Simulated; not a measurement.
Reaction (silylene formation by 1,1-elimination): `F[SiH](Cl)C[SiH3]` → `FC[SiH3]` + `[SiH]Cl`

Calculated with an electronic-structure code (gas phase, PBE0-D4/def2-TZVP geometries, no zero-point term in ΔE). CCSD(T)/CBS is the MP2 limit (def2-TZVPP, def2-QZVPP) plus CCSD(T) − MP2 in def2-TZVPP, frozen cores. This one scheme is used for every species. DFT in def2-TZVPP. B3LYP here is the variant with VWN-RPA as its local correlation; programs differ in this. One conformer a species, not always the lowest.

(1) Is it downhill or uphill in electronic energy at CCSD(T)/CBS, and by how much? (Best estimate.)

(2) What do these levels give: r2SCAN-D4, B3LYP, SCS-MP2/def2-TZVPP, CCSD/def2-TZVPP, CCSD(T)/def2-TZVPP, MP2/CBS(def2)? (An estimate is asked.)

Largest T1 diagnostic among the species: 0.013.

Answers

(1) Computed: Uphill: ΔE = +472.6 kJ/mol.

(2) The calculation gave: r2SCAN-D4 483.1, B3LYP 431.8, SCS-MP2/def2-TZVPP 475.1, CCSD/def2-TZVPP 461.8, CCSD(T)/def2-TZVPP 464.0, MP2/CBS(def2) 503.8 kJ/mol.

The D4 term adds +18.4 kJ/mol with B3LYP and +10.1 kJ/mol with PBE0; it sums over pairs of atoms, weighted by their polarisabilities, and B3LYP, whose exchange is more repulsive, gets the larger term. From PBE to PBE0 (25 % exact exchange), in def2-TZVPP and without D4, ΔE moves by +23.1 kJ/mol. In def2-TZVPP, CCSD(T) changes the Hartree–Fock value by +13.4 kJ/mol (the triples alone add +2.1 kJ/mol) and MP2 changes it by +44.6 kJ/mol.

Wall times of runs on species here (3 to 11 atoms): PBE0-D4/def2-TZVPP single point (3 runs), 0.91 to 4.2 s each on 2 to 4 threads; PBE0-D4/def2-TZVP vibrational analysis (2 runs), 11 to 55 s each on 2 threads. They ran on Arm Neoverse V1 or Arm Neoverse V2 (where recorded). Some hosts were shared, and the program was a development build.
